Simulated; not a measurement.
Consider the redistribution: `O[BH][GeH2][CH2]O` + `NC[SiH3]` → `O[CH2][GeH2][SiH3]` + `NCBO`.

Calculated with an electronic-structure code (gas phase, PBE0-D4/def2-TZVP geometries, no zero-point term in ΔE). CBS: MP2 limit from def2 TZ/QZ plus the TZ coupled-cluster correction, frozen cores. This one scheme is used for every species. DFT in def2-TZVPP. B3LYP here is the variant with VWN-RPA as its local correlation; programs differ in this. For Ge outer-core shells are correlated without core-valence functions, which leaves a few kJ/mol of doubt a bond. Scalar relativity is left out up to krypton. Each species was taken in one conformer, which may not be the lowest.

Is it downhill or uphill in electronic energy at CCSD(T)/CBS, and by how much? (Estimate.)

Computed: Downhill: ΔE = -0.62 eV.

What do these levels give: B3LYP-D4, r2SCAN, HF/def2-TZVPP, SCS-MP2/def2-TZVPP, HF/def2-QZVPP, MP2/CBS(def2)? (Estimate.)

The program gave: B3LYP-D4 -0.64, r2SCAN -0.67, HF/def2-TZVPP -0.59, SCS-MP2/def2-TZVPP -0.60, HF/def2-QZVPP -0.58, MP2/CBS(def2) -0.62 eV.

Largest T1 diagnostic among the species: 0.013.

In def2-TZVPP, CCSD(T) changes the Hartree–Fock value by −0.04 eV (the triples alone add −0.01 eV) and MP2 changes it by −0.04 eV.

Wall times of runs on species here (10 to 12 atoms): PBE0-D4/def2-TZVPP single point (4 runs), 1.9 to 3.9 s each on 2 to 4 threads; CCSD(T)/def2-TZVPP single point (4 runs), 4.6 s to 4.4 min each on 2 to 4 threads, plus one NVIDIA H100 GPU for one of the runs. They ran on various AMD EPYC, Arm Neoverse and Intel Xeon processors. The hosts and some GPUs were shared, and the program was a development build.
